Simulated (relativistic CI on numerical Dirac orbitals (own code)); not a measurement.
**Electric-dipole lines of Ds75+**

Computed by Dirac-Coulomb-Breit CI, separate exchange-only KLI orbitals for each configuration, model QED, unscaled Slater integrals (own radial code, finite nucleus).

Configuration list (outside the closed core [Ar] 3d10): 4s2.4p5, 4s2.4p4.4d, 4s.4p6, 4s2.4p4.4f, 4s.4p5.4d, 4s.4p5.4f, 4s2.4p3.4d.4f, 4s.4p4.4d2, 4p6.4d, 4p6.4f, 4s2.4p4.5s, 4s.4p4.4f2, 4s2.4p3.4f.5s, 4p5.4d.4f, 4s2.4p4.5p, 4s.4p4.4d.5s, 4p6.5s, 4s2.4p4.5d, 4s.4p5.5s, 4s2.4p4.5f, 4s2.4p4.5g, 4s.4p5.5p, 4p5.4f.5s, 4s2.4p4.6s, 4s.4p5.5d, 4s2.4p4.6p, 4s.4p5.5f, 4s2.4p3.4d2, 4s2.4p2.4d3, 4s2.4p2.4d2.4f, 4s.4p3.4d3, 4s.4p3.4d2.4f, 4s2.4p2.4d2.5s, 4p5.4d2, 4p4.4d3, 4p4.4d2.4f, 4p4.4d2.5s, 4s2.4p3.5s2, 4s2.4p2.4d.5s2, 4s2.4p2.4f.5s2, 4s.4p3.4d.5s2, 4s.4p3.4f.5s2, 4p5.4d.5s, 4p4.4d.4f.5s, 4p4.4d.5s2. Double excitations out of closed p, d and f shells are left out; levels of such configurations are missing from the list, as are those of other unlisted configurations, and high levels can miss mixing partners. These lack a partner that the ground configuration has and come out too high: 4s2.4p4.5p, 4s2.4p4.5d, 4s.4p5.5s, 4s2.4p4.5f, 4s2.4p4.5g.

| λ vac (nm) | Lower | Upper | A (s⁻¹) | gf | Branching (%) |
| --- | --- | --- | --- | --- | --- |
| 1.0453 | 4s2.4p4.4d 2D_5/2 [12] | 4s2.4p3.4d2 2F°_7/2 [309] | 2.31e+13 | 3.03e+00 | 74.1 |
| 1.0488 | 4s2.4p3.4d2 2G°_7/2 [16] | 4s2.4p2.4d3 2F_5/2 [367] | 5.04e+13 | 4.99e+00 | 67.1 |
| 1.0538 | 4s2.4p4.4d 2D_3/2 [2] | 4s2.4p3.4d2 4P°_1/2 [191] | 5.61e+13 | 1.87e+00 | 84.1 |
| 1.0551 | 4s2.4p4.4d 4D_5/2 [3] | 4s2.4p3.4d2 4D°_3/2 [193] | 4.55e+13 | 3.04e+00 | 70.5 |
| 1.0560 | 4s2.4p4.4d 2F_7/2 [5] | 4s2.4p3.4d2 2D°_5/2 [194] | 4.88e+13 | 4.90e+00 | 73.7 |
| 1.0561 | 4s2.4p4.4d 2D_3/2 [6] | 4s2.4p3.4d2 2D°_3/2 [196] | 6.38e+13 | 4.27e+00 | 93.7 |
| 1.0578 | 4s2.4p4.4d 4F_9/2 [8] | 4s2.4p3.4d2 4D°_7/2 [274] | 4.53e+13 | 6.08e+00 | 97.9 |
| 1.0587 | 4s2.4p4.4d 2F_7/2 [5] | 4s2.4p3.4d2 2F°_7/2 [192] | 5.16e+13 | 6.93e+00 | 85.2 |
| 1.0605 | 4s2.4p4.4d 2F_7/2 [7] | 4s2.4p3.4d2 4P°_5/2 [267] | 4.84e+13 | 4.90e+00 | 97.2 |
| 1.0607 | 4s2.4p4.4d 4D_5/2 [3] | 4s2.4p3.4d2 2D°_5/2 [190] | 2.28e+13 | 2.31e+00 | 65.6 |
| 1.0628 | 4s2.4p4.4d 4F_9/2 [8] | 4s2.4p3.4d2 2G°_9/2 [265] | 2.21e+13 | 3.75e+00 | 75.5 |
| 1.0642 | 4s2.4p5 2P°_3/2 [1] | 4s2.4p4.4d 2P_1/2 [100] | 5.96e+13 | 2.02e+00 | 99.9 |
| 1.0649 | 4s2.4p4.4d 2D_5/2 [10] | 4s2.4p3.4d2 2F°_7/2 [289] | 3.82e+13 | 5.19e+00 | 97.9 |
| 1.0651 | 4s2.4p4.4d 2D_5/2 [10] | 4s2.4p3.4d2 2F°_5/2 [288] | 4.73e+13 | 4.82e+00 | 92.5 |
| 1.0665 | 4s2.4p4.4d 4F_9/2 [8] | 4s2.4p3.4d2 4G°_11/2 [261] | 3.00e+13 | 6.14e+00 | 98.3 |
| 1.0665 | 4s2.4p5 2P°_3/2 [1] | 4s2.4p4.4d 2P_3/2 [99] | 3.57e+13 | 2.43e+00 | 99.8 |
| 1.0667 | 4s2.4p4.4d 2F_7/2 [7] | 4s2.4p3.4d2 4F°_7/2 [259] | 2.71e+13 | 3.70e+00 | 92.4 |
| 1.0676 | 4s2.4p4.4d 2F_7/2 [7] | 4s2.4p3.4d2 2G°_9/2 [258] | 1.52e+13 | 2.59e+00 | 71.4 |
| 1.0686 | 4s2.4p5 2P°_3/2 [1] | 4s2.4p4.4d 2D_5/2 [98] | 3.58e+13 | 3.68e+00 | 99.8 |
| 1.0764 | 4s2.4p3.4d2 2G°_7/2 [16] | 4s2.4p2.4d3 2G_7/2 [343] | 3.59e+13 | 4.99e+00 | 93.4 |
| 1.0957 | 4s2.4p4.4d 4D_5/2 [3] | 4s2.4p3.4d2 4H°_7/2 [180] | 1.06e+13 | 1.53e+00 | 87.1 |
| 1.1524 | 4s2.4p3.4d2 2G°_7/2 [16] | 4s.4p4.4d2 2G_7/2 [310] | 2.36e+13 | 3.76e+00 | 65.6 |
| 2.4288 | 4s2.4p4.4d 2F_7/2 [5] | 4s2.4p4.4f 2G°_9/2 [37] | 5.81e+12 | 5.14e+00 | 100.0 |
| 2.4310 | 4s2.4p3.4d2 2G°_7/2 [16] | 4s2.4p3.4d.4f 2H_9/2 [75] | 5.19e+12 | 4.60e+00 | 99.0 |
| 2.4672 | 4s2.4p4.4d 4D_5/2 [3] | 4s2.4p4.4f 4F°_7/2 [36] | 3.74e+12 | 2.73e+00 | 93.4 |
| 2.5840 | 4s2.4p5 2P°_3/2 [1] | 4s2.4p4.4d 2D_5/2 [12] | 4.44e+12 | 2.67e+00 | 100.0 |
| 2.6062 | 4s2.4p4.4d 4F_9/2 [8] | 4s2.4p3.4d2 4F°_9/2 [50] | 2.23e+12 | 2.27e+00 | 57.4 |
| 2.6165 | 4s2.4p5 2P°_3/2 [1] | 4s2.4p4.4d 2P_3/2 [11] | 3.06e+12 | 1.26e+00 | 100.0 |
| 2.6613 | 4s2.4p4.4d 2D_5/2 [12] | 4s2.4p3.4d2 2F°_7/2 [54] | 5.34e+12 | 4.54e+00 | 78.5 |
| 2.6876 | 4s2.4p4.4d 4F_9/2 [8] | 4s2.4p3.4d2 4G°_11/2 [47] | 1.79e+12 | 2.33e+00 | 100.0 |

Terms are leading LS components. Brackets give the number of a level in order of energy, since labels repeat. The list gives strong lines, with weight on those to low levels, without lines whose two gauges differ by over a factor of 2.5, among the lowest 400 of 9441 levels, so that lines to higher ones, which can be the strongest, are missing. Levels whose partners in the same complex of configurations lie outside the list can be far off, and so can their lines. Rates are taken at the computed energies, electric ones in the length gauge.

At this charge energies of transitions that change n are usually good to better than 1 %, and those within a shell (Δn = 0) to a few per cent.

LS names give the leading component of a level, which can be under half, so a name can repeat, a term be missing and a line seem to break the LS rules.

Time and hardware: the run behind this took 20 s (wall time) on one thread of Intel Xeon Platinum 8375C (Ice Lake). The host was shared with other jobs.
